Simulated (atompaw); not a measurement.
Before and after: PAW (atompaw) potential for Am (Z = 95)

```
Element                 : americium (Am)
Generator               : atompaw 4.2.0.5
Type                    : PAW
Functional              : PBEsol
Relativity              : scalar-relativistic
Frozen core             : [Xe] 4f14 5d10
Valence charge          : 17
Reference configuration : 5f7 6s2 6p6 6d0 7s1.5 7p0.5
Partial waves           : 6s (bound): rc 1.55 bohr; 7s (bound): rc 3.00 bohr; 6p (bound): rc 2.30 bohr; 7p (bound): rc 2.60 bohr; 6d (bound, empty): rc 3.00 bohr; 6d channel at 2.25 Ry: rc 3.00 bohr; 5f (bound): rc 1.70 bohr; 5f channel at 1.75 Ry: rc 3.00 bohr
Local potential         : troulliermartins scheme with l = 4 at 0 Ry, radius 2.95 bohr
Core correction         : smooth core density matched at 2.60 bohr
Augmentation charge     : sinc compensation charge, radius 2.90 bohr; PAW radius 3.00 bohr; waves and projectors: custom rrkj vanderbiltortho
```

All-electron outer shells of the reference configuration (PBEsol, scalar-relativistic, ld1.x):

```csv
shell,level (eV),outermost node (bohr),outermost maximum (bohr)
5p,-233.50,0.39,0.67
5d,-111.93,0.41,0.75
6s,-51.74,0.73,1.26
6p,-23.74,0.83,1.52
7s,-4.43,1.66,3.39
5f,-3.38,0.41,0.96
6d,-1.81,1.01,2.42
7p,-1.32,2.14,5.06
```

Change: local potential troulliermartins scheme with l = 4 at 0 Ry, radius 2.28 bohr.

Cutoffs: the cutoffs (Ry, on a coarse ladder) from which the occupation-weighted sum of valence levels, in a spherical-Bessel basis at the reference potential, stays within 10 and 1 mRy of its value at 400 Ry; they do not see the model core or the augmentation charge, which bear on the density cutoff.

What does the change do?

The potential gets neither clearly harder nor softer (50 Ry and 90 Ry → 50 Ry and 90 Ry); the range in which the s phases agree narrows (upper end 1.6 → 0.2); neither file shows a bound ghost.

| quantity | base | changed |
| --- | --- | --- |
| cutoff, loose | 50 Ry | 50 Ry |
| cutoff, tight | 90 Ry | 90 Ry |
| bound ghosts | none | none |
| s: phases at 3.01 bohr within 0.05 rad from the reference energy up to (Ry; the scan ends near 5) | 1.6 | 0.2 |
| p: phases at 3.01 bohr within 0.05 rad from the reference energy up to (Ry; the scan ends near 5) | 4.0 | to the end of the scan |
| d: phases at 3.01 bohr within 0.05 rad from the reference energy up to (Ry; the scan ends near 5) | to the end of the scan | to the end of the scan |
| f: phases at 3.01 bohr within 0.05 rad from the reference energy up to (Ry; the scan ends near 5) | to the end of the scan | to the end of the scan |
| lowest overlap eigenvalue by channel | s 0.38, p 0.15, d 0.22, f 0.62 | s 0.36, p 0.06, d 0.02, f 0.61 |

 The cutoffs see the waves, projectors and local potential, not the compensation charge or the core.

Of two timed runs behind this, the shorter took 18 s of wall time and the longer 19 s, on one thread (processor not recorded).
